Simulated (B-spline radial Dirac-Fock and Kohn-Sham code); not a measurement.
X-ray scattering factor of Ac⁸²⁺

System: the Ac⁸²⁺ ion in the configuration [He] 2s2 2p3.

The run's input, task.json:

```json
{"items": [{
  "Z": 89,
  "q": 82,
  "cfg": [[1, 0, 2], [2, 0, 2], [2, 1, 3]],
  "A": 227,
  "rrms": 5.6697,
  "do": ["scatter"],
  "s": [0.0, 0.05, 0.1, 0.15, 0.2, 0.25, 0.3, 0.35, 0.4, 0.45, 0.5, 0.6, 0.7, 0.8, 0.9, 1.0, 1.1, 1.2, 1.4, 1.6, 1.8, 2.0, 2.5, 3.0, 3.5, 4.0, 5.0, 6.0],
  "pz": [0, 0.1, 0.14, 0.2, 0.29, 0.42, 0.59, 0.85, 1.2, 1.7, 2.5, 3.5, 5.0, 7.2, 10.0, 15.0, 21.0, 30.0, 42.0, 60.0, 86.0],
  "hv_scatter": [1000, 10000, 17479.3, 20000, 50000, 200000, 500000, 1000000]
}]}
```

Run with: `python xray_run.py task.json out`

Model: relativistic Hartree-Fock (Dirac-Fock) wave functions, averaged over the configuration. Program: an atomic code on a B-spline grid. f₀ is the Fourier transform of the spherical electron density, S the Waller-Hartree incoherent function, and s = sin θ/λ.

| s (Å⁻¹) | f₀ | S |
| --- | --- | --- |
| 0 | 7.000 | 0.000 |
| 0.05 | 7.000 | 0.000 |
| 0.1 | 6.999 | 0.002 |
| 0.15 | 6.997 | 0.004 |
| 0.2 | 6.994 | 0.008 |
| 0.25 | 6.991 | 0.012 |
| 0.3 | 6.987 | 0.017 |
| 0.35 | 6.983 | 0.023 |
| 0.4 | 6.978 | 0.031 |
| 0.45 | 6.972 | 0.039 |
| 0.5 | 6.965 | 0.048 |
| 0.6 | 6.950 | 0.068 |
| 0.7 | 6.932 | 0.093 |
| 0.8 | 6.911 | 0.121 |
| 0.9 | 6.888 | 0.152 |
| 1 | 6.862 | 0.187 |
| 1.1 | 6.834 | 0.226 |
| 1.2 | 6.803 | 0.267 |
| 1.4 | 6.733 | 0.360 |
| 1.6 | 6.655 | 0.465 |
| 1.8 | 6.568 | 0.580 |
| 2 | 6.472 | 0.705 |
| 2.5 | 6.201 | 1.052 |
| 3 | 5.893 | 1.436 |
| 3.5 | 5.560 | 1.839 |
| 4 | 5.211 | 2.244 |
| 5 | 4.506 | 3.014 |
| 6 | 3.844 | 3.678 |

f₀ starts at the number of electrons, 7. The sum of ⟨r²⟩ over the electrons is 0.01900 bohr².

Values without a named source are computed, but for edge energies of neutral atoms, which are taken from tables.
